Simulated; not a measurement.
An input meant for Cu2(guanMe)2 (C₁₀H₂₄Cu₂N₆) (charge 0, singlet; atoms displaced at random, 0.03 Å in each coordinate).

```yaml
crystal:
  periodic: [false, false, false]
  atoms:
    - {symbol: Cu, position_ang: [-0.941913, -0.654157, 0.260977]}
    - {symbol: N, position_ang: [-0.596393, -0.331698, 2.142169]}
    - {symbol: C, position_ang: [-0.787051, -1.299839, 3.065804]}
    - {symbol: C, position_ang: [0.110838, 0.789458, 2.387080]}
    - {symbol: N, position_ang: [0.198371, 1.226103, 3.740455]}
    - {symbol: C, position_ang: [1.383362, 1.606473, 4.315696]}
    - {symbol: C, position_ang: [-0.976787, 1.194610, 4.549109]}
    - {symbol: N, position_ang: [0.729439, 1.424804, 1.386190]}
    - {symbol: C, position_ang: [0.970049, 2.872075, 1.626427]}
    - {symbol: Cu, position_ang: [0.900252, 0.734802, -0.283102]}
    - {symbol: N, position_ang: [0.999101, -0.164864, -1.909023]}
    - {symbol: C, position_ang: [2.272445, -0.343548, -2.626484]}
    - {symbol: C, position_ang: [-0.059641, -0.824573, -2.398456]}
    - {symbol: N, position_ang: [-0.144815, -1.155620, -3.692142]}
    - {symbol: C, position_ang: [0.352628, -0.410934, -4.799953]}
    - {symbol: C, position_ang: [-0.653110, -2.489686, -4.056098]}
    - {symbol: N, position_ang: [-1.102330, -0.975862, -1.556221]}
    - {symbol: C, position_ang: [-2.550834, -1.183208, -2.138355]}
    - {symbol: H, position_ang: [-1.831004, -1.289269, 3.544207]}
    - {symbol: H, position_ang: [-0.080985, -1.251605, 3.929067]}
    - {symbol: H, position_ang: [-0.678670, -2.360357, 2.588319]}
    - {symbol: H, position_ang: [2.560736, 1.771155, 3.607457]}
    - {symbol: H, position_ang: [2.260736, 1.471155, 3.607457]}
    - {symbol: H, position_ang: [1.604034, 1.173875, 5.227381]}
    - {symbol: H, position_ang: [-1.153491, 2.192598, 5.005990]}
    - {symbol: H, position_ang: [-1.912719, 1.039533, 3.989930]}
    - {symbol: H, position_ang: [-1.044000, 0.468659, 5.401736]}
    - {symbol: H, position_ang: [0.868853, 3.422524, 0.672516]}
    - {symbol: H, position_ang: [2.013216, 3.122478, 1.889582]}
    - {symbol: H, position_ang: [0.331986, 3.305097, 2.413863]}
    - {symbol: H, position_ang: [2.577787, 0.409502, -3.268954]}
    - {symbol: H, position_ang: [2.296790, -1.349510, -3.173716]}
    - {symbol: H, position_ang: [3.063118, -0.472821, -1.830586]}
    - {symbol: H, position_ang: [-0.511357, -0.264167, -5.577765]}
    - {symbol: H, position_ang: [1.211361, -0.776825, -5.310683]}
    - {symbol: H, position_ang: [0.457233, 0.623198, -4.383522]}
    - {symbol: H, position_ang: [-0.870836, -3.078805, -3.168935]}
    - {symbol: H, position_ang: [-1.627391, -2.461915, -4.576454]}
    - {symbol: H, position_ang: [0.082648, -3.035473, -4.710728]}
    - {symbol: H, position_ang: [-2.849313, -2.236629, -2.193666]}
    - {symbol: H, position_ang: [-3.197532, -0.670267, -1.562713]}
    - {symbol: H, position_ang: [-2.573788, -0.726970, -3.128054]}
basis:
  gaussian: {orbitals: def2-mTZVPP, fitting: {mean_field: def2-universal-jkfit}}
hamiltonian: {xc: {name: B2PLYP}}
scf: {omitted_lower_state_checks: [starts]}
output: {forces: true}
```

```sh
$ dft run in.yaml --threads 2 --pin off --events-out ev --progress --plain --max-ram 31744MiB --backend cuda --devices 0, --max-vram 18GiB
```

Shortened log:

```
Functional definition: B2PLYP
  name "B2PLYP"
  cite "Grimme, J. Chem. Phys. 124, 034108 (2006) doi:10.1063/1.2148954"
  cite "Becke, Phys. Rev. A 38, 3098 (1988) doi:10.1103/PhysRevA.38.3098"
  cite "Lee, Yang & Parr, Phys. Rev. B 37, 785 (1988) doi:10.1103/PhysRevB.37.785"
  parameter a = 0.53
  parameter c = 0.27
  exchange = (1 - a)*b88_x + a*exact_x
  correlation = (1 - c)*lyp_c + c*(mp2_os + mp2_ss)
these checks for a lower state are left out or cut short: starts
2172 factors; integrals over basis functions are off by at most 3.9e-1 eV
mean field evaluation 1: about -108887.9790 eV, gradient 1.1e2 eV
mean field evaluation 2: about -108887.9833 eV, gradient 1.1e2 eV
mean field evaluation 4: about -108905.3692 eV, gradient 5.7e1 eV
mean field evaluation 8: about -108909.9784 eV, gradient 1.2e0 eV
mean field evaluation 16: about -108909.9813 eV, gradient 6.6e-3 eV
mean field -108909.98128262 eV, -4002.3679902995 hartree, gradient 5.6e-6 eV, S^2 0.000000; 0 other end points of the search recorded, 0 dependent functions left out
26 core orbitals not correlated: weight in the atoms' cores, before any rotation towards them, 1.000 or more for the frozen orbitals, at most 0.000 for the correlated occupied ones
reference -108909.98160079 eV, -4002.3680019919 hartree; 66, 66 occupied and 428, 428 virtual orbitals, 2172 factors
second order -127.43283189 eV of doubles, -0.00000000 eV of singles
the calculation of the forces begins
Total energy: -108944.38846540 eV, -4003.6324309446 hartree
Atom 0 force    -0.358069    -0.426225     0.977949 eV/Å
Atom 1 force     0.586865     3.057586    -3.387740 eV/Å
Atom 2 force    -1.167705    -4.104410     2.947096 eV/Å
Atom 3 force    -0.744285    -1.423816     1.194535 eV/Å
Atom 4 force    -1.487941    -1.825750    -4.693146 eV/Å
Atom 5 force     0.022271     4.487732     2.719751 eV/Å
Atom 6 force    -1.518927     1.006691     1.668746 eV/Å
Atom 7 force     0.226666     1.940087     1.931568 eV/Å
Atom 8 force     0.528151     0.482819    -0.624925 eV/Å
Atom 9 force     0.602894    -0.159826    -0.754239 eV/Å
Atom 10 force     0.818888    -0.029268    -1.423801 eV/Å
Atom 11 force     0.506197    -3.646876     2.310406 eV/Å
Atom 12 force    -0.749590     1.915452     2.254461 eV/Å
Atom 13 force    -0.654005    -3.041588    -1.886683 eV/Å
Atom 14 force    -2.796966     2.996333    -0.253772 eV/Å
Atom 15 force    -0.144214    -0.375296    -0.415495 eV/Å
Atom 16 force    -2.262885    -1.066549    -1.216117 eV/Å
Atom 17 force     4.255913    -1.143563    -1.697040 eV/Å
Atom 18 force     1.096251    -0.128371    -0.589870 eV/Å
Atom 19 force    -0.275139    -0.078053    -0.501126 eV/Å
Atom 20 force    -0.168027     1.730466     0.868478 eV/Å
Atom 21 force    28.527007    31.341702     1.064585 eV/Å
Atom 22 force   -28.738130   -33.125316    -2.077928 eV/Å
Atom 23 force     1.523614    -1.414616     1.160358 eV/Å
Atom 24 force     0.449386    -0.306063    -0.042553 eV/Å
Atom 25 force     0.831399    -0.192341    -0.421723 eV/Å
Atom 26 force     0.677183     0.227894    -0.658864 eV/Å
Atom 27 force    -0.464224    -0.294406     0.431342 eV/Å
Atom 28 force    -0.124401    -0.397735     0.223341 eV/Å
Atom 29 force     0.100039    -0.251458    -0.412046 eV/Å
Atom 30 force     0.310076     1.696557    -1.288240 eV/Å
Atom 31 force    -0.115998     1.371375     0.465748 eV/Å
Atom 32 force    -0.597137     0.345955    -0.849955 eV/Å
Atom 33 force     1.455020    -0.574070     1.137848 eV/Å
Atom 34 force     0.875053    -0.373249    -0.173927 eV/Å
Atom 35 force     0.619952    -0.723571    -0.745498 eV/Å
Atom 36 force     0.448623     0.012549     0.147287 eV/Å
Atom 37 force     0.433793     0.312401    -0.174333 eV/Å
Atom 38 force    -0.590934     0.537254     0.648402 eV/Å
Atom 39 force     0.211676     0.181117     0.044599 eV/Å
Atom 40 force    -2.087158     1.658527     2.260968 eV/Å
Atom 41 force    -0.061184    -0.200082    -0.168447 eV/Å
Dipole moment:     0.137614    -0.206873    -0.410583 e Å
Checks for a lower state left out: starts
```

Q: What is wrong with this run?

A: One atom was put on top of another. The run converged. The result belongs to that input, not to the species as meant.

Timing: the calculation behind this (42 atoms in its input) took 15 s of wall time on one NVIDIA H100 GPU, with 2 threads of AMD EPYC 7R13. The host and GPU were shared, and the program was a development build.
